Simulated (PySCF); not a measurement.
## Substituent effects on chemical shifts

Parent skeleton `[NH:1]=[CH:2][SiH3:3]`; one hydrogen on atom 3 is replaced by X. Hydrogens on one atom are averaged.

[PySCF 2.14: shielding tensors at PBE0/pcSseg-1 (GIAO); GFN2-xTB geometry; averaged over atoms made equivalent by symmetry, fast rotation or ring inversion; in vacuum; single conformer; non-relativistic]

Scale: NH3 for $^{15}$N (σ = 267.73 ppm); TMS for $^{13}$C (σ = 186.93 ppm) and $^{29}$Si (σ = 349.16 ppm) and $^{1}$H (σ = 31.72 ppm) (reference shieldings calculated alike).

Four derivatives gave (δ, ppm):
```tsv
compound	N1	C2	Si3	H(C2)	H(Si3)
1	460.7	186.3	-49.8	9.25	5.20
2	470.6	190.3	-53.2	9.68	4.79
3	451.7	189.5	-43.3	9.15	4.72
4	478.3	183.0	-65.1	9.15	4.74
```

Their substituents are 4-pyridyl, N-pyrrolyl, NHCHO, SH. Which is which?

Answers

1: X = N-pyrrolyl ([H]/N=C\[SiH2]n1cccc1); 2: X = 4-pyridyl ([H]/N=C\[SiH2]c1ccncc1); 3: X = SH ([H]/N=C\[SiH2]S); 4: X = NHCHO ([H]/N=C\[SiH2]NC=O).

Experimental scales use liquid or dissolved standards, which lie at an offset from isolated NH3 (liquid NH3: subtract about 20 ppm). Unscaled 15N shifts of sp2 nitrogen come out 20 to 40 ppm too high even then.

Time and hardware: 4 timed runs behind this (PBE0/pcSseg-1 NMR shielding; inputs of 9 to 17 atoms) needed 14 to 51 s of wall time each, on one thread of Arm Neoverse N1 or Arm Neoverse V1. The hosts were shared, so the times are rough.
